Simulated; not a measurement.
Reactions of C8H10, SMILES `Cc1cccc(C)c1`.

Calculated with an electronic-structure code (gas phase, PBE0-D4/def2-TZVP geometries, no zero-point term in ΔE). CBS: MP2 limit from def2 TZ/QZ plus the TZ coupled-cluster correction, frozen cores. This one scheme is used for every species, atoms too. For atomizations the MP2-based limit and the directly extrapolated one differ by several kJ/mol either way, and by 10 to 25 for some Ge, Se and Sn compounds, so smaller differences from it don't rank the levels. Functionals use def2-TZVPP. Open shells (•) are unrestricted, without spin–orbit coupling. Spin–orbit coupling would lower the free atoms: a little for C. Elements past krypton have def2 core potentials. For In outer-core shells are correlated without core-valence functions, so the limit isn't a true one: a few kJ/mol of doubt a bond, and 10 to 20 or more in all where bonds break to atoms. One conformer a species, not always the lowest.

```
                                                                reaction  CCSD(T)/CBS(def2) (eV)
                                 `Cc1cccc(C)c1` + H₂ → `Cc1ccccc1` + CH₄                       ?
                        `Cc1cccc(C)c1` → `[CH2]` (triplet) + `Cc1ccccc1`                    4.61
`Cc1cccc(C)c1` + `[OH][In]([F])[SH]` → `C[O][In]([F])[SH]` + `Cc1ccccc1`                    0.76
                     `Cc1cccc(C)c1` + `FCBCl` → `CB(Cl)CF` + `Cc1ccccc1`                   -0.52
                                           `Cc1cccc(C)c1` → 8 C• + 10 H•                       ?
                 `Cc1cccc(C)c1` + `C=C(O)Cl` → `C=C(Cl)OC` + `Cc1ccccc1`                    0.54
                             `Cc1cccc(C)c1` + H₂O → `Cc1cccc(O)c1` + CH₄                    0.27
                   `Cc1cccc(C)c1` + `C=C(N)O` → `C=C(O)NC` + `Cc1ccccc1`                    0.34
                             `Cc1cccc(C)c1` + NH₃ → `Cc1cccc(N)c1` + CH₄                       ?
```

Task: Fill in the missing values. (Estimate.)

Result: Computed: `Cc1cccc(C)c1` + H₂ → `Cc1ccccc1` + CH₄: -0.61 eV; `Cc1cccc(C)c1` → 8 C• + 10 H•: +84.85 eV; `Cc1cccc(C)c1` + NH₃ → `Cc1cccc(N)c1` + CH₄: +0.10 eV.

Largest T1 diagnostic: 0.016, for `C[O][In]([F])[SH]`.

Wall-clock times of runs on species here (2 to 18 atoms): PBE0-D4/def2-TZVPP single point (17 runs), 0.05 to 8 s each on 2 to 4 threads, plus one NVIDIA H100 GPU for 4 of the runs; PBE0-D4/def2-TZVP vibrational analysis (13 runs), 0.15 s to 3.7 min each on 2 to 4 threads, plus one NVIDIA H100 GPU for 2 of the runs. They ran on various AMD EPYC, Arm Neoverse and Intel Xeon processors (where recorded). Some hosts and some GPUs were shared, so the times are rough. The program was a development build.
